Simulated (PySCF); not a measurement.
## HOMO energy and vertical ionisation energy

ωB97X-D3(BJ)/ma-def2-TZVP single points (PySCF) on relaxed neutral molecules. The ionisation energy is the difference of two SCF energies at the neutral's structure.

```tsv
molecule	−ε(HOMO) / eV	vertical ionisation energy / eV
`CN(C)BN(C)C` (C4H13BN2)	8.26	7.92
`CB(C)N(C)C` (C4H12BN)	9.36	9.00
triethylborane, `CCB(CC)CC` (C6H15B)	10.33	10.06
bromotrimethylsilane, `C[Si](C)(C)Br` (C3H9BrSi)	10.35	10.30
dibromine, `BrBr` (Br2)	10.58	10.85
bromine monochloride, `ClBr` (BrCl)	10.92	11.26
gallium tribromide, `[Br][Ga]([Br])[Br]` (Br3Ga)	11.13	?
borane, `B` (BH3)	12.55	13.25
diboron tetrafluoride, `FB(F)B(F)F` (B2F4)	12.70	13.05
```

Fit a straight line to the complete rows and predict the ionisation energy of gallium tribromide, `[Br][Ga]([Br])[Br]` (Br3Ga).

IE = -2.335 + 1.227·(−ε) (8 points, rms 0.18 eV, correlation 0.994). At 11.13 this gives 11.32 eV; the calculation itself gave 11.25 eV, so the fit is off by 0.07.

(gallium tribromide) Hardware: 1 thread of Arm Neoverse V1, shared with other jobs. Command: `OMP_NUM_THREADS=1 python redox_run.py task.json out`. Structures, frequencies and single points: 31 min.
